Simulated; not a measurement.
Species: the radon ion Rn+. Configuration: [Hg] 6p5. Method: scalar-relativistic Kohn-Sham, Wu-Cohen GGA, spin-polarised, spherical densities, point nucleus; open shells are filled with parallel spins first (spin-orbit coupling, left out, can overturn this in heavy ions); computed with a radial shooting solver on a logarithmic mesh with Libxc functionals.

Unscreened Slater integrals over Kohn-Sham orbitals (cm^-1). They are taken over the spin-up orbitals.

F0(6p,6p): 84595
F2(6p,6p): 46003
F0(6p,6s): 93547
G1(6p,6s): 57579
F0(6p,5d): 104250
F2(6p,5d): 32914
G1(6p,5d): 11042
G3(6p,5d): 9887.5
F0(6s,6s): 107510
F0(6s,5d): 127310
G2(6s,5d): 24063
F0(5d,5d): 183680
F2(5d,5d): 96907
F4(5d,5d): 65365

Derived for the open shells (J is the average intra-shell exchange parameter used in DFT+U). 6p: J = F2/5 = 9201 cm^-1.

Time and hardware: the run behind this needed 0.34 s of wall time on one thread (processor not recorded).
